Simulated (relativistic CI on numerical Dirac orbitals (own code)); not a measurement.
# Electric-dipole lines of Fl CVII

Method of calculation: Dirac-Coulomb-Breit CI, separate exchange-only KLI orbitals for each configuration, a model potential for QED, unscaled Slater integrals (own radial code, finite nucleus).

Configuration list (outside the closed core 1s2): 2s2 2p4, 2s 2p5, 2p6, 2s2 2p3 3s, 2s2 2p3 3p, 2s2 2p3 3d, 2p5 3s, 2s 2p4 3s, 2p5 3p, 2s2 2p3 4s, 2p5 3d, 2s2 2p3 4p, 2s 2p4 3p, 2s2 2p2 3s2, 2s2 2p3 4d, 2s2 2p3 4f, 2s 2p4 3d, 2s2 2p2 3s 3p, 2s2 2p3 5s, 2s2 2p2 3s 3d, 2s2 2p3 5p, 2s2 2p2 3p2, 2s2 2p3 5d, 2s2 2p3 5f, 2s2 2p3 5g, 2s2 2p2 3p 3d, 2s2 2p2 3d2, 2s 2p3 3s2, 2s 2p4 4s, 2s 2p3 3s 3p, 2s 2p4 4p, 2s 2p4 4d, 2s 2p4 4f, 2s 2p3 3s 3d, 2s 2p3 3p2, 2s 2p3 3p 3d. Levels of other configurations are missing.

| λ vac (Å) | Lower | Upper | A (s⁻¹) | log gf | S velocity/length |
| --- | --- | --- | --- | --- | --- |
| 0.3483 | 2s2 2p4 3P_2 [1] | 2s2 2p3 3d 3F°_3 [122] | 1.20e+16 | 0.19 | 1.00 |
| 0.5146 | 2s2 2p3 3s 3P°_2 [7] | 2s2 2p2 3s 3d 3D_3 [207] | 8.84e+15 | 0.39 | 1.00 |
| 0.5147 | 2s2 2p3 3p 3D_2 [9] | 2s2 2p2 3p 3d 3F°_3 [210] | 8.82e+15 | 0.39 | 1.00 |
| 0.5156 | 2s 2p5 3P°_2 [5] | 2s 2p4 3d 3D_3 [167] | 6.31e+15 | 0.25 | 0.99 |
| 0.5167 | 2s2 2p4 1D_2 [4] | 2s2 2p3 3d 1D°_2 [149] | 1.06e+16 | 0.33 | 1.00 |
| 0.5168 | 2s2 2p4 3P_1 [3] | 2s2 2p3 3d 3D°_2 [147] | 1.03e+16 | 0.31 | 1.00 |
| 0.5168 | 2s2 2p4 1D_2 [4] | 2s2 2p3 3d 1F°_3 [148] | 1.13e+16 | 0.50 | 1.00 |
| 0.5177 | 2s2 2p4 3P_2 [1] | 2s2 2p3 3d 3D°_3 [21] | 1.39e+16 | 0.59 | 1.00 |
| 0.5182 | 2s2 2p4 3P_2 [1] | 2s2 2p3 3d 3D°_2 [20] | 6.18e+15 | 0.09 | 1.00 |
| 0.5183 | 2s 2p5 1P°_1 [6] | 2s 2p4 3d 1D_2 [170] | 1.30e+16 | 0.42 | 0.99 |
| 0.5190 | 2s 2p5 3P°_2 [5] | 2s 2p4 3d 3P_2 [164] | 1.12e+16 | 0.36 | 0.99 |
| 0.5194 | 2s 2p5 3P°_2 [5] | 2s 2p4 3d 3D_3 [162] | 8.32e+15 | 0.37 | 1.00 |
| 1.4738 | 2s2 2p3 3d 3D°_2 [15] | 2s2 2p3 4f 3F_3 [47] | 1.46e+15 | 0.52 | 1.00 |
| 1.4749 | 2s2 2p3 3d 3F°_3 [16] | 2s2 2p3 4f 3G_4 [48] | 1.82e+15 | 0.73 | 1.00 |
| 1.5741 | 2s2 2p3 3d 3F°_4 [19] | 2s2 2p3 4f 3G_5 [57] | 1.81e+15 | 0.87 | 1.00 |
| 1.5829 | 2s2 2p3 3d 3D°_3 [21] | 2s2 2p3 4f 3F_4 [56] | 1.61e+15 | 0.74 | 1.00 |
| 3.2746 | 2s2 2p3 3s 3P°_2 [7] | 2s2 2p3 3p 3D_3 [11] | 1.85e+14 | 0.32 | 1.02 |
| 3.3922 | 2s2 2p3 4f 3G_4 [48] | 2s2 2p3 5g 3H°_5 [99] | 5.55e+14 | 1.02 | 1.00 |
| 3.4782 | 2s2 2p3 4f 3F_4 [56] | 2s2 2p3 5g 3G°_5 [103] | 5.20e+14 | 1.02 | 1.00 |
| 3.4784 | 2s2 2p3 4f 3G_5 [57] | 2s2 2p3 5g 3H°_6 [104] | 5.57e+14 | 1.12 | 1.00 |

Terms are leading LS components. Brackets give the number of a level in order of energy, since labels repeat. The list gives strong lines, with weight on those to low levels, among the lowest 346 of 1883 levels, so that lines to higher ones, which can be the strongest, are missing. Levels whose partners in the same complex of configurations lie outside the list can be far off, and so can their lines. Rates are taken at the computed energies, electric ones in the length gauge. A velocity-to-length ratio far from 1 marks an uncertain rate.

At this charge energies of transitions that change n are usually good to better than 1 %, and those within a shell (Δn = 0) to a few per cent.

LS names give the leading component of a level, which can be under half, so a name can repeat, a term be missing and a line seem to break the LS rules.

The calculation behind this needed 4.7 s of wall time on one thread (processor not recorded).
